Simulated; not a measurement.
Born–Oppenheimer molecular dynamics of C₂H₇AlBF (12 atoms, charge 0, multiplicity 1). It starts from a relaxed structure.

Level of theory: UKS B3LYP-D4/STO-3G.

```
ensemble        : NVT, Nosé–Hoover chain
time step       : 0.25 fs
steps asked     : 148
set temperature : 200 K
thermostat      : time constant 20 fs, chain length 3
seed            : 942895
```

Frames 1.25 fs apart, positions in Å.

Velocities at 7.5 fs (Å/ps):

```
C 0.94 -0.72 0.27
C 0.25 -1.73 -2.32
Al 0.52 1.33 0.61
B -1.33 1.89 1.69
F 0.79 0.08 -0.33
H 4.00 -6.92 2.97
H -1.74 10.55 7.56
H -8.74 -8.67 -0.30
H -2.31 0.00 1.36
H -9.23 -14.24 -6.56
H -6.91 -8.32 -13.15
H -3.80 -0.41 4.31
```

```xyz
12
Properties=species:S:1:pos:R:3 time_fs=7.5 energy_less_start_eV=0.194 T=54
C -1.207 0.726 -0.383
C 0.016 -0.281 -0.403
Al 0.174 -1.195 1.303
B 1.377 0.413 -0.631
F 1.603 1.707 -0.439
H -0.963 1.512 0.316
H -2.142 0.267 -0.095
H -1.337 1.237 -1.348
H -0.003 -1.024 -1.181
H 0.550 -2.663 1.194
H -0.381 -0.525 2.513
H 2.312 -0.257 -0.905
12
Properties=species:S:1:pos:R:3 time_fs=8.75 energy_less_start_eV=0.191 T=57
C -1.205 0.725 -0.384
C 0.016 -0.282 -0.406
Al 0.175 -1.194 1.303
B 1.375 0.415 -0.629
F 1.604 1.707 -0.440
H -0.958 1.508 0.325
H -2.150 0.278 -0.084
H -1.349 1.225 -1.350
H -0.011 -1.031 -1.184
H 0.539 -2.677 1.188
H -0.388 -0.534 2.499
H 2.308 -0.257 -0.900
12
Properties=species:S:1:pos:R:3 time_fs=10 energy_less_start_eV=0.168 T=77
C -1.202 0.723 -0.384
C 0.016 -0.282 -0.407
Al 0.175 -1.193 1.303
B 1.375 0.419 -0.626
F 1.605 1.707 -0.440
H -0.955 1.511 0.342
H -2.164 0.284 -0.072
H -1.362 1.211 -1.356
H -0.029 -1.049 -1.194
H 0.529 -2.681 1.188
H -0.394 -0.540 2.493
H 2.306 -0.258 -0.897
12
Properties=species:S:1:pos:R:3 time_fs=11.25 energy_less_start_eV=0.169 T=79
C -1.198 0.721 -0.385
C 0.016 -0.281 -0.409
Al 0.175 -1.193 1.302
B 1.375 0.422 -0.623
F 1.605 1.706 -0.441
H -0.954 1.518 0.360
H -2.179 0.287 -0.060
H -1.376 1.196 -1.364
H -0.055 -1.071 -1.202
H 0.520 -2.675 1.193
H -0.400 -0.542 2.496
H 2.306 -0.258 -0.896
12
Properties=species:S:1:pos:R:3 time_fs=12.5 energy_less_start_eV=0.176 T=77
C -1.194 0.718 -0.384
C 0.016 -0.279 -0.410
Al 0.175 -1.194 1.301
B 1.376 0.424 -0.620
F 1.606 1.706 -0.441
H -0.957 1.521 0.369
H -2.183 0.290 -0.051
H -1.388 1.182 -1.371
H -0.087 -1.086 -1.201
H 0.513 -2.659 1.203
H -0.404 -0.540 2.507
H 2.308 -0.257 -0.896
12
Properties=species:S:1:pos:R:3 time_fs=13.75 energy_less_start_eV=0.159 T=94
C -1.191 0.716 -0.383
C 0.016 -0.278 -0.413
Al 0.174 -1.194 1.299
B 1.378 0.426 -0.618
F 1.606 1.707 -0.442
H -0.964 1.520 0.367
H -2.175 0.293 -0.045
H -1.397 1.169 -1.376
H -0.120 -1.091 -1.188
H 0.510 -2.641 1.218
H -0.405 -0.535 2.523
H 2.311 -0.255 -0.896
12
Properties=species:S:1:pos:R:3 time_fs=15 energy_less_start_eV=0.135 T=117
C -1.189 0.715 -0.381
C 0.015 -0.277 -0.415
Al 0.173 -1.195 1.296
B 1.381 0.427 -0.616
F 1.606 1.707 -0.442
H -0.973 1.514 0.352
H -2.155 0.293 -0.044
H -1.403 1.156 -1.376
H -0.152 -1.085 -1.163
H 0.511 -2.626 1.236
H -0.400 -0.531 2.539
H 2.315 -0.251 -0.896
12
Properties=species:S:1:pos:R:3 time_fs=16.25 energy_less_start_eV=0.139 T=120
C -1.188 0.713 -0.378
C 0.014 -0.276 -0.418
Al 0.172 -1.196 1.294
B 1.385 0.426 -0.614
F 1.606 1.708 -0.442
H -0.983 1.512 0.332
H -2.132 0.287 -0.043
H -1.405 1.144 -1.372
H -0.181 -1.074 -1.133
H 0.518 -2.619 1.258
H -0.390 -0.528 2.550
H 2.320 -0.246 -0.895
12
Properties=species:S:1:pos:R:3 time_fs=17.5 energy_less_start_eV=0.148 T=120
C -1.186 0.712 -0.376
C 0.012 -0.274 -0.419
Al 0.169 -1.196 1.292
B 1.388 0.424 -0.613
F 1.606 1.710 -0.442
H -0.990 1.519 0.311
H -2.114 0.272 -0.040
H -1.403 1.134 -1.365
H -0.208 -1.068 -1.108
H 0.532 -2.623 1.281
H -0.371 -0.528 2.555
H 2.326 -0.240 -0.894
12
Properties=species:S:1:pos:R:3 time_fs=18.75 energy_less_start_eV=0.118 T=150
C -1.185 0.710 -0.374
C 0.011 -0.270 -0.419
Al 0.167 -1.196 1.290
B 1.393 0.421 -0.613
F 1.606 1.711 -0.442
H -0.993 1.540 0.296
H -2.106 0.247 -0.032
H -1.400 1.127 -1.361
H -0.232 -1.073 -1.095
H 0.552 -2.636 1.305
H -0.347 -0.530 2.553
H 2.334 -0.234 -0.893
12
Properties=species:S:1:pos:R:3 time_fs=20 energy_less_start_eV=0.095 T=176
C -1.184 0.709 -0.372
C 0.010 -0.266 -0.418
Al 0.163 -1.196 1.287
B 1.397 0.417 -0.614
F 1.605 1.713 -0.441
H -0.994 1.569 0.287
H -2.106 0.215 -0.022
H -1.397 1.123 -1.361
H -0.251 -1.088 -1.095
H 0.575 -2.651 1.330
H -0.317 -0.533 2.546
H 2.345 -0.230 -0.892
12
Properties=species:S:1:pos:R:3 time_fs=21.25 energy_less_start_eV=0.135 T=153
C -1.183 0.708 -0.370
C 0.010 -0.261 -0.415
Al 0.160 -1.195 1.285
B 1.402 0.412 -0.616
F 1.604 1.715 -0.441
H -0.994 1.599 0.280
H -2.107 0.184 -0.012
H -1.395 1.120 -1.367
H -0.263 -1.104 -1.101
H 0.600 -2.662 1.354
H -0.285 -0.534 2.539
H 2.357 -0.228 -0.889
```

Of the whole run (37 fs, mean temperature of the second half 144 K): The conserved energy stayed within 0.039 meV per atom of its start (net change 0.036 meV per atom), so the integration is sound. The mean temperature of the second half is 28 % below the set value. A run of 0.037 ps of so small a system gives no equilibrium averages. Limits of this set-up: minimal basis.

Run time: 8.3 min on 1 thread of Arm Neoverse V1 (shared host), peak memory 0.13 GiB.
